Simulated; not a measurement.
Reactions of CH$_{8}$O$_{3}$Si$_{2}$, SMILES `CO[SiH](O)O[SiH3]`.

Program: an electronic-structure code. Geometries: PBE0-D4/def2-TZVP. ΔE: electronic, gas phase. CCSD(T)/CBS is the MP2 limit (def2-TZVPP, def2-QZVPP) plus CCSD(T) − MP2 in def2-TZVPP, frozen cores. This one scheme is used for every species. DFT in def2-TZVPP. For Br outer-core shells are correlated without core-valence functions, which leaves a few kJ/mol of doubt a bond. Scalar relativity is left out up to krypton. Each species was taken in one conformer, which may not be the lowest.

```tsv
reaction	MP2/CBS(def2) (kJ/mol)	PBE-D4 (kJ/mol)	ωB97M-V (kJ/mol)
`CO[SiH](O)O[SiH3]` + H–F → `CO[SiH](O)F` + `O[SiH3]`	-21	-28	-28
`CO[SiH](O)O[SiH3]` + `O[SiH2]O` → `CO[SiH](O)O[SiH2]O` + `O[SiH3]`	-2	-2	-3
`CO[SiH](O)O[SiH3]` + HBr → `CO[SiH](O)Br` + `O[SiH3]`	22	17	28
`CO[SiH](O)O[SiH3]` → `O[SiH3]` + `CO[Si]O`	283	243	259
`CO[SiH](O)O[SiH3]` + HBr → `O[SiH](Br)O[SiH3]` + CH₃OH	6	4	13
`CO[SiH](O)O[SiH3]` + `O[CH2][ZnH]` → `[SiH3]O[CH2][ZnH]` + `CO[SiH](O)O`	6	7	6
`CO[SiH](O)O[SiH3]` + H₂ → `CO[SiH2]O[SiH3]` + H₂O	103	94	102
```

(1) Give the CCSD(T)/CBS values in the same order. (Estimate.)

Largest T1 diagnostic: 0.014, for `O[CH2][ZnH]`.

## Answers

(1) The calculation gave: -22, -3, 28, 271, 11, 7, 99 kJ/mol.

Wall times of runs on species here (2 to 13 atoms): CCSD(T)/def2-QZVPP single point (5 runs), 0.15 to 87 s each on 2 threads; PBE0-D4/def2-TZVP vibrational analysis (14 runs), 0.15 s to 3.3 min each on 2 to 4 threads. They ran on various AMD EPYC and Arm Neoverse processors (where recorded). Some hosts were shared, so the times are rough. The program was a development build.
